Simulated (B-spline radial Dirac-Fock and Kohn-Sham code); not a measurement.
Relativistic shifts of the levels of Am⁶⁹⁺

System: the Am⁶⁹⁺ ion, configuration 1s2 2s2 2p6 3s2 3p6 3d8.

Both columns are ΔSCF binding energies of the configuration average from a B-spline atomic structure program: non-relativistic Hartree-Fock with a point nucleus, and Dirac-Fock with a finite nucleus and the Coulomb interaction alone, averaged over the two j levels with weights 2j+1.

```csv
shell,Hartree-Fock (eV),Dirac-Fock (eV),shift (eV),shift (%)
1s,112822.8,130791.7,+17968.85,+15.93
2s,23674.1,28784.1,+5110.08,+21.59
2p,23081.8,24935.5,+1853.70,+8.03
3s,9169.1,10640.5,+1471.38,+16.05
3p,8895.1,9527.1,+631.94,+7.10
3d,8431.5,8504.3,+72.83,+0.86
```

Relativity binds 1s, 2s, 2p, 3s, 3p, 3d more strongly, among those listed most of all 2s in relative terms.

Values without a named source are computed, but for edge energies of neutral atoms, which are taken from tables.
